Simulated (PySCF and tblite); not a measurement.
Values are calculated unless marked as measured or tabulated.
System: C5H9FSi, numbered as in [F:1][C@@H:2]1[SiH2:3][C@H:4]1[CH:5]1[CH2:6][CH2:7]1.

For the rotation about the C4–C5 bond (torsion C2–C4–C5–C6 from 101° to 231°, rising): electronic barrier 1.71 kcal/mol, zero-point change -0.11 kcal/mol, thermal and entropy terms at 400 K a further 0.94 kcal/mol (symmetry numbers apart). The minimum is C1, the saddle C1. Level: PBE0/pcSseg-1 + D3(BJ) on GFN2-xTB stationary points, with GFN2-xTB thermal terms. Rates follow Eyring's equation with the number of equivalent paths and no tunnelling. Programs: tblite and PySCF.

(1) How many equivalent paths lead out of the minimum?

(2) Work out the rate at 400 K.

The barrier is low, and the GFN2-xTB saddle may lie off the DFT one, so take it as rough.

## Answers

(1) 1: the symmetry number of the minimum is 1, that of the saddle displaced along its mode 1.

(2) ΔG‡ = 2.54 kcal/mol; k_B T/h = 8.3×10¹² s⁻¹; exp(−ΔG‡/RT) = 0.041; times 1 gives k = 3.4×10¹¹ s⁻¹. Wigner's tunnelling factor for the 44i cm⁻¹ mode would be 1.00.

Time and hardware: the run behind this (16 atoms in its input) took 64 s (wall time) on one thread of Arm Neoverse V2, with a peak memory of 0.94 GiB. The host was shared with other jobs.
